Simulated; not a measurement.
All-electron atom: Ge III in [Ar] 3d9.5 4s2 4f0.5 (fractional occupations, a model configuration). Calculated with a radial shooting solver on a logarithmic mesh with Libxc functionals: scalar-relativistic Kohn-Sham, RPBE, spin-polarised, spherical densities, point nucleus; open shells are filled with parallel spins first.

X-ray form factor f0, the Fourier transform of the density (f0(0) = 30):

| sin(theta)/lambda (1/angstrom) | f0 (electrons) |
|---|---|
| 0.05 | 29.377 |
| 0.1 | 28.232 |
| 0.15 | 26.897 |
| 0.2 | 25.335 |
| 0.25 | 23.676 |
| 0.3 | 22.028 |
| 0.4 | 18.920 |
| 0.5 | 16.141 |
| 0.6 | 13.744 |
| 0.8 | 10.185 |
| 1 | 8.057 |
| 1.25 | 6.621 |
| 1.5 | 5.769 |
| 2 | 4.439 |

Timing: the calculation behind this took 0.34 s on one thread (processor not recorded).
